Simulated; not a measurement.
Question: The mean radii <r> (bohr) of the occupied orbitals of an atom or ion are listed with their occupations. All-electron calculation, scalar-relativistic Kohn-Sham, PBEsol, spin-polarised, spherical densities, finite nucleus; Fermi nuclear charge, rms radius of each element as measured or else 0.836 A^(1/3) + 0.57 fm. Program: a radial shooting solver on a logarithmic mesh with Libxc functionals.

| orbital | occ. | <r> |
|---|---|---|
| 1s down | 1 | 0.01106 |
| 1s up | 1 | 0.01106 |
| 2s up | 1 | 0.04636 |
| 2s down | 1 | 0.04636 |
| 2p up | 3 | 0.04521 |
| 2p down | 3 | 0.04521 |
| 3s up | 1 | 0.1203 |
| 3s down | 1 | 0.1203 |
| 3p up | 3 | 0.1279 |
| 3p down | 3 | 0.1279 |
| 3d up | 5 | 0.1173 |
| 3d down | 5 | 0.1173 |
| 4s up | 1 | 0.2573 |
| 4s down | 1 | 0.2573 |
| 4p up | 3 | 0.2836 |
| 4p down | 3 | 0.2836 |
| 4d up | 5 | 0.2928 |
| 4d down | 5 | 0.2928 |
| 4f up | 7 | 0.2806 |
| 4f down | 7 | 0.2806 |
| 5s up | 1 | 0.5154 |
| 5s down | 1 | 0.5154 |
| 5p up | 3 | 0.5894 |
| 5p down | 3 | 0.5894 |
| 5d up | 5 | 0.6747 |
| 5d down | 5 | 0.6746 |
| 6s up | 1 | 1.111 |
| 6s down | 1 | 1.108 |
| 6p up | 3 | 1.411 |
| 6p down | 3 | 1.403 |
| 5f up | 7 | 0.9003 |
| 5f down | 7 | 0.8957 |
| 7s up | 1 | 2.867 |
| 7s down | 1 | 2.926 |
| 6d up | 2 | 2.268 |

Name the element and its charge. Open shells, if any, are filled with parallel spins first.

Answer: Z = 105, dubnium, charge +1: Db+ in [Rn] 5f14 6d2 7s2. The 1s radius gives Z: for a bare nucleus <r> = (2 gamma + 1)/(2Z) with gamma = sqrt(1 - (Z/c)^2), 0.01088 bohr for Z = 105, and screening makes it slightly larger (0.01106 here). The occupations add up to 104, and the charge is Z minus that.

Timing: the calculation behind this needed 0.4 s on one thread of Arm Neoverse V2. The host was shared, so the time is rough.
